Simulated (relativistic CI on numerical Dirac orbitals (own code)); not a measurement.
## Electric-dipole transitions in Sg¹⁸⁺

Calculated at this level of theory: Dirac-Coulomb-Breit CI, KLI orbitals optimised for each configuration, QED by a radiative potential, unscaled Slater integrals (own radial code, finite nucleus).

Configuration list (outside the closed core [Xe] 4f14 5d10): 5f8 6s2, 5f10, 5f9 6s, 5f8 6s 6p, 5f7 6s2 7s, 5f9 7s. The list is cut by size and lacks configurations that can hold low levels.

```csv
λ vac (Å),Lower,Upper,A (s⁻¹),E lower (cm⁻¹),E upper (cm⁻¹)
316.24,5f8 6s2 7F_6 [1],5f8 6s 6p 5G°_6 [364],1.29e+09,0,316217
323.23,5f8 6s2 7F_6 [1],5f8 6s 6p 7D°_5 [347],2.18e+09,0,309373
331.79,5f8 6s2 7F_6 [1],5f8 6s 6p 5G°_6 [332],1.26e+09,0,301397
336.32,5f8 6s2 7F_5 [3],5f8 6s 6p 3F°_4 [365],2.42e+09,18904,316238
340.13,5f8 6s2 7F_5 [3],5f8 6s 6p 7F°_5 [358],1.98e+09,18904,312909
341.36,5f8 6s2 7F_6 [1],5f8 6s 6p 7I°_5 [321],1.07e+09,0,292945
347.60,5f8 6s2 7F_6 [1],5f9 6s 7F°_6 [313],1.07e+09,0,287691
350.66,5f8 6s2 7F_6 [1],5f8 6s 6p 5H°_5 [311],2.09e+09,0,285174
351.23,5f8 6s2 7F_6 [8],5f8 6s 6p 5G°_6 [364],1.60e+09,31505,316217
352.53,5f8 6s2 7F_3 [5],5f9 6s 7F°_4 [344],1.59e+09,24716,308376
353.99,5f8 6s2 7F_5 [3],5f8 6s 6p 5G°_6 [332],1.14e+09,18904,301397
357.05,5f8 6s2 5H_7 [11],5f8 6s 6p 5I°_7 [394],2.11e+09,46004,326075
359.88,5f8 6s2 7F_6 [8],5f8 6s 6p 7D°_5 [347],2.21e+09,31505,309373
360.74,5f8 6s2 7F_6 [1],5f8 6s 6p 7F°_6 [305],2.25e+09,0,277208
363.04,5f8 6s2 5H_7 [11],5f8 6s 6p 5I°_8 [380],3.13e+09,46004,321453
364.38,5f8 6s2 5L_10 [10],5f8 6s 6p 5L°_10 [371],2.89e+09,44917,319353
364.95,5f8 6s2 7F_6 [8],5f8 6s 6p 3I°_7 [337],2.61e+09,31505,305515
366.96,5f8 6s2 7F_6 [8],5f9 6s 7F°_6 [336],1.52e+09,31505,304017
368.39,5f8 6s2 5D_4 [2],5f8 6s 6p 7F°_4 [306],2.72e+09,7734,279187
369.01,5f8 6s2 3K_8 [14],5f8 6s 6p 5K°_9 [384],2.73e+09,51393,322391
371.69,5f8 6s2 3K_8 [14],5f9 6s 5K°_9 [376],1.42e+09,51393,320431
376.45,5f8 6s2 5L_9 [16],5f8 6s 6p 5L°_10 [371],2.43e+09,53710,319353
376.91,5f8 6s2 7F_2 [4],5f8 6s 6p 7D°_2 [312],2.63e+09,20016,285334
377.63,5f8 6s2 5L_10 [10],5f8 6s 6p 5M°_11 [349],5.27e+09,44917,309727
381.22,5f8 6s2 7F_2 [4],5f8 6s 6p 7F°_3 [307],3.10e+09,20016,282334
382.64,5f8 6s2 5D_4 [2],5f8 6s 6p 5F°_5 [298],4.25e+09,7734,269077
385.90,5f8 6s2 7F_6 [1],5f8 6s 6p 7G°_7 [292],4.85e+09,0,259132
387.14,5f8 6s2 7F_5 [3],5f8 6s 6p 7F°_6 [305],2.44e+09,18904,277208
392.97,5f8 6s2 7F_3 [5],5f8 6s 6p 7F°_4 [306],1.98e+09,24716,279187
428.14,5f8 6s2 7F_6 [1],5f8 6s 6p 9D°_6 [274],7.43e+08,0,233567
```

Terms are leading LS components. Brackets give the number of a level in order of energy, since labels repeat. The list gives strong lines, with weight on those to low levels, without lines whose two gauges differ by over a factor of 2.5, among the lowest 400 of 5238 levels, so that lines to higher ones, which can be the strongest, are missing. Levels whose partners in the same complex of configurations lie outside the list can be far off, and so can their lines. Rates are taken at the computed energies, electric ones in the length gauge.

At this charge energies of transitions that change n are usually good to better than 1 %, and those within a shell (Δn = 0) to a few per cent. Terms inside the open d or f shell come out 10 to 20 % too wide with unscaled integrals.

LS names give the leading component of a level, which can be under half, so a name can repeat, a term be missing and a line seem to break the LS rules.

The calculation behind this took 13 s of wall time on one thread of Intel Xeon Platinum 8375C (Ice Lake). The host was shared with other jobs.
